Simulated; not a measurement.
Reactions of tantalum pentafluoride (`[F][Ta]([F])([F])([F])[F]`).

Isolated molecules relaxed with PBE0-D4/def2-TZVP; ΔE leaves out vibrations. CBS: MP2 limit from def2 TZ/QZ plus the TZ coupled-cluster correction, frozen cores. Double bonds are as drawn, so ΔE can hold a change between cis and trans. Functionals use def2-TZVPP. def2 core potentials past Kr. For Ge, Ta outer-core shells are correlated without core-valence functions, which leaves a few kJ/mol of doubt a bond. Scalar relativity is left out up to krypton. Each species was taken in one conformer, which may not be the lowest.

| reaction | CCSD(T)/CBS(def2) (kJ/mol) |
| --- | --- |
| `[F][Ta]([F])([F])([F])[F]` + `CN(C)B(O)F` → `[OH][Ta]([F])([F])([F])[F]` + `CN(C)B(F)F` | -1 |
| `[F][Ta]([F])([F])([F])[F]` + `F[SiH](Cl)[GeH3]` → `[F][Ta]([F])([F])([F])[Cl]` + `F[SiH](F)[GeH3]` | -11 |
| `[F][Ta]([F])([F])([F])[F]` + `O/C=C\Cl` → `[F][Ta]([F])([F])([F])[Cl]` + `O/C=C\F` | ? |
| `[F][Ta]([F])([F])([F])[F]` + `O[SiH](O)S[SiH2]Cl` → `[OH][Ta]([F])([F])([F])[F]` + `O[SiH](F)S[SiH2]Cl` | -10 |

Task: Fill in the missing values. (Estimate.)

Result: the program gave: `[F][Ta]([F])([F])([F])[F]` + `O/C=C\Cl` → `[F][Ta]([F])([F])([F])[Cl]` + `O/C=C\F`: +66.5 kJ/mol.

Largest T1 diagnostic: 0.018, for `[F][Ta]([F])([F])([F])[F]`.

Wall times of runs on species here: PBE0-D4/def2-TZVP vibrational analysis (10 runs), 43 s to 3.2 min each. They ran on 2 to 4 threads of various AMD EPYC, Arm Neoverse and Intel Xeon processors (where recorded), plus one NVIDIA H100 GPU for 2 of the runs. Some shared hosts and GPUs; development build.
